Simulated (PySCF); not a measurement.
Species: C4H12N2Si2.
SMILES with atom numbers: `[CH3:1]/[N:2]=[CH:3]/[C@@H:4]1[CH2:5][SiH2:6][NH:7][SiH2:8]1` (hydrogens: H9, H10, H11 on C1; H12 on C3; H13 on C4; H14, H15 on C5; H16, H17 on Si6; H18 on N7; H19, H20 on Si8)

Structure used (PBE0-D3(BJ)/def2-SVP), in Å, numbered top down from 1:
```
atom  x, y, z in Å
C1     3.5693    0.6172    0.2078
N2     2.3431   -0.0478    0.5380
C3     1.3063    0.2177   -0.1366
C4    -0.0275   -0.3844    0.1485
C5    -0.8100   -0.8068   -1.1124
Si6   -2.6320   -1.0220   -0.6509
N7    -2.7073    0.1448    0.6446
Si8   -1.1648    0.7906    1.1356
H9     3.4886    1.3217   -0.6456
H10    3.9374    1.1740    1.0857
H11    4.3451   -0.1300   -0.0276
H12    1.3330    0.9488   -0.9776
H13    0.1375   -1.2504    0.8122
H14   -0.7618   -0.0033   -1.8700
H15   -0.3708   -1.7032   -1.5799
H16   -3.5546   -0.6966   -1.7843
H17   -2.9591   -2.4164   -0.2084
H18   -3.5765    0.4152    1.0911
H19   -0.9573    2.2200    0.7307
H20   -0.9326    0.7058    2.6094
```

All values: PBE0/pcSseg-1 (PySCF, non-relativistic), on one gas-phase PBE0-D3(BJ)/def2-SVP geometry that isn't relaxed in the solvent. The solvent is an IEF-PCM continuum (cavity from Bondi-type radii × 1.2). Only the electrostatic response of the medium enters.

```json
{"run": "gas", "E − E(gas) (kJ/mol)": "0.00", "HOMO (eV)": "-7.10", "HOMO–LUMO gap (eV)": "7.11", "dipole (D)": "1.39"}
{"run": "P", "E − E(gas) (kJ/mol)": "-9.17", "HOMO (eV)": "-7.13", "HOMO–LUMO gap (eV)": "7.15", "dipole (D)": "1.65"}
{"run": "Q", "E − E(gas) (kJ/mol)": "-21.04", "HOMO (eV)": "-7.18", "HOMO–LUMO gap (eV)": "7.17", "dipole (D)": "2.11"}
```

The runs were made in benzene and methanol. Which run belongs to which solvent?

P = benzene, Q = methanol. The dielectric constants are 2.271 (benzene), 32.61 (methanol), and the energy falls further as ε rises. In this model the ground state sees the solvent through ε alone.

How constant is the ratio of the lowering to (ε − 1)/(2ε + 1)?

```json
{"solvent": "benzene", "(ε − 1)/(2ε + 1)": "0.229", "E − E(gas) (kJ/mol)": "-9.17", "ratio (kJ/mol)": "-40.0", "polarisation term (kJ/mol)": "-9.75"}
{"solvent": "methanol", "(ε − 1)/(2ε + 1)": "0.477", "E − E(gas) (kJ/mol)": "-21.04", "ratio (kJ/mol)": "-44.1", "polarisation term (kJ/mol)": "-24.45"}
```

The ratio changes by +10.2 % in size from benzene to methanol. The polarisation term is half the interaction of the solute with the induced surface charges.

Run times: 3 timed runs behind this (PBE0/pcSseg-1 NMR shielding; inputs of 20 atoms) took 72 to 76 s of wall time each, on one thread of Arm Neoverse N1. The hosts were shared with other jobs, which can slow a run.
